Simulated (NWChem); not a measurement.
# C4H4O2; SMILES C1(=C=C)OCO1

```xyz
10

C      0.0000     0.0000     2.6489
C      0.0000     0.0000     1.3400
C      0.0000     0.0000     0.0379
O      0.0000     1.0292    -0.8972
C      0.0000     0.0000    -1.8953
O      0.0000    -1.0292    -0.8972
H      0.9236     0.0000     3.2314
H     -0.9236     0.0000     3.2314
H     -0.9092     0.0000    -2.5070
H      0.9092     0.0000    -2.5070
```
Atoms are numbered in this order, from 1.

STO-3G and 3-21G are far too small for this property and stand as cheap habits. All runs use the structure optimised with B3LYP/6-31G* (spherical d).

Q: Give the principal values of the shielding tensors (ppm) of C1, C2, C3, O4, C5 from Hartree-Fock/STO-3G, GIAO (NWChem), with their diamagnetic and paramagnetic parts as GIAO splits them.

A: 
```csv
atom,σ11,σ22,σ33,isotropic,diamagnetic,paramagnetic
C1,63.2,161.1,224.5,149.6,253.6,-104.0
C2,-3.6,77.7,124.2,66.1,263.8,-197.7
C3,73.2,109.3,143.3,108.6,258.6,-149.9
O4,261.5,297.3,423.3,327.4,375.0,-47.6
C5,123.1,166.0,194.1,161.1,251.0,-90.0
```
